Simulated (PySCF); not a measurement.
## 29Si chemical shifts

All values are calculated (PySCF): geometry: GFN2-xTB, PBE0/pcSseg-1 with gauge-including orbitals. Rapidly exchanging positions averaged, isolated molecule, one conformer, non-relativistic Hamiltonian.

Shieldings were converted by a linear fit to measured shifts: 29Si (scatter 8.9 ppm rms, 25.8 ppm with the 6 outliers that the fit left out vs TMS, solution or neat liquid). Occasional misses reach two or three times the rms, and more in compound classes unlike the fitted ones.

Task: Give the 29Si shifts of `C#C/C=C(\C#N)O[SiH2]O`, `FC1=C[C@@H](O[SiH3])C=C1`, `C#C/C=C(/C#N)O[SiH2]O`, `CC[C@@H]([SiH3])C(=C=O)C=O`, `C=C1[SiH2][C@H]1c1ccccc1`.

Result: 
```csv
compound,environment,δ (ppm)
C#C/C=C(\C#N)O[SiH2]O,"silicon bonded to 2 O, 2 H",-31.1
FC1=C[C@@H](O[SiH3])C=C1,"silicon bonded to O, 3 H",-38.6
C#C/C=C(/C#N)O[SiH2]O,"silicon bonded to 2 O, 2 H",-36.2
CC[C@@H]([SiH3])C(=C=O)C=O,"silicon bonded to C, 3 H",-55.4
C=C1[SiH2][C@H]1c1ccccc1,"silicon bonded to 2 C, 2 H, in a 3-membered ring",-115.8
```

Task: Order these by 29Si shift, lowest first.
A. C=C(C=O)[C@@H]1[SiH2][C@@H]1OC
B. C=C1O[SiH2]CC=C[C@@H]1O
C. C#C[Si@H](O)c1ccno1

Result: A (-117.0 ppm, silicon bonded to 2 C, 2 H, in a 3-membered ring), C (-51.4 ppm, silicon bonded to 2 C, O, H), B (-38.9 ppm, silicon bonded to C, O, 2 H, in a 7-membered ring).

Run times: 8 timed runs behind this (PBE0/pcSseg-1 NMR shielding; inputs of 14 to 20 atoms) took 26 s to 2.8 min of wall time each (median 42 s), on one thread of various AMD EPYC, Arm Neoverse and Intel Xeon processors. The hosts were shared, so the times are rough.
